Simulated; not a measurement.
The numbers below are computed, except where a source is named.
Q: These are the eigenvalues of the occupied orbitals of an atom or ion with whole-number occupations (eV). Code: a radial shooting solver on a logarithmic mesh with Libxc functionals. Model: scalar-relativistic Kohn-Sham, LDA (Slater exchange, Perdew-Wang correlation), spin-polarised, spherical densities, point nucleus.

1s up: -93334.44
1s down: -93334.43
2s up: -16941.24
2s down: -16940.97
2p up: -14469.55
2p down: -14469.32
3s up: -4198.149
3s down: -4197.999
3p up: -3494.795
3p down: -3494.636
3d up: -2799.401
3d down: -2799.183
4s up: -1063.122
4s down: -1062.838
4p up: -832.6388
4p down: -832.3529
4d up: -572.8949
4d down: -572.5621
4f up: -287.5012
4f down: -287.1093
5s up: -284.0093
5s down: -282.5901
5p up: -216.8682
5p down: -215.2640
5d up: -140.2938
5d down: -138.6247

Which element is it, and in what charge state? The configuration may be excited. Open shells, if any, are filled with parallel spins first.

A: Z = 84, polonium, charge +8: Po8+ in [Xe] 4f14 5d8. The list shows which subshells hold electrons but not how many an open one holds; the 1s level, -3430 hartree, gives Z - s = 82.8 by -(Z - s)^2/2, which with screening and relativity narrows Z to a few neighbours, and the depths of the outer levels then fix element, charge and occupations together.

Cost: the calculation behind this needed 0.32 s of wall time on one thread (processor not recorded).
